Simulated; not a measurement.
Problem. These are the eigenvalues of the occupied orbitals of an atom or ion with whole-number occupations (hartree). Calculated with a radial shooting solver on a logarithmic mesh with Libxc functionals: scalar-relativistic Kohn-Sham, BLYP, spin-polarised, spherical densities, finite nucleus; Fermi nuclear charge, rms radius of each element as measured or else 0.836 A^(1/3) + 0.57 fm.

orbital  eigenvalue
1s up     -7792.264
1s down   -7792.263
2s up     -1616.747
2s down   -1616.747
2p up     -1181.337
2p down   -1181.337
3s up     -438.1449
3s down   -438.1446
3p up     -322.6056
3p down   -322.6053
3d up     -257.7292
3d down   -257.7289
4s up     -128.4270
4s down   -128.4266
4p up     -91.11322
4p down   -91.11280
4d up     -66.47941
4d down   -66.47898
4f up     -44.31285
4f down   -44.31244
5s up     -35.49113
5s down   -35.49036
5p up     -22.94827
5p down   -22.94757
5d up     -13.84378
5d down   -13.84291
6s up      -8.00502
6s down    -8.00307
5f up      -5.60779
5f down    -5.60661
6p up      -4.45120
6p down    -4.44921
6d up      -1.94358
6d down    -1.93714
7s up      -1.73446
7s down    -1.71654
7p up      -1.03742

Which element is it, and in what charge state? The configuration may be excited. Open shells, if any, are filled with parallel spins first.

Solution. Z = 116, livermorium, charge +3: Lv3+ in [Rn] 5f14 6d10 7s2 7p1. The list shows which subshells hold electrons but not how many an open one holds; the 1s level, -7792.3 hartree, gives Z - s = 124.8 by -(Z - s)^2/2, which with screening and relativity narrows Z to a few neighbours, and the depths of the outer levels then fix element, charge and occupations together.

Timing: the calculation behind this took 0.38 s of wall time on one thread (processor not recorded).
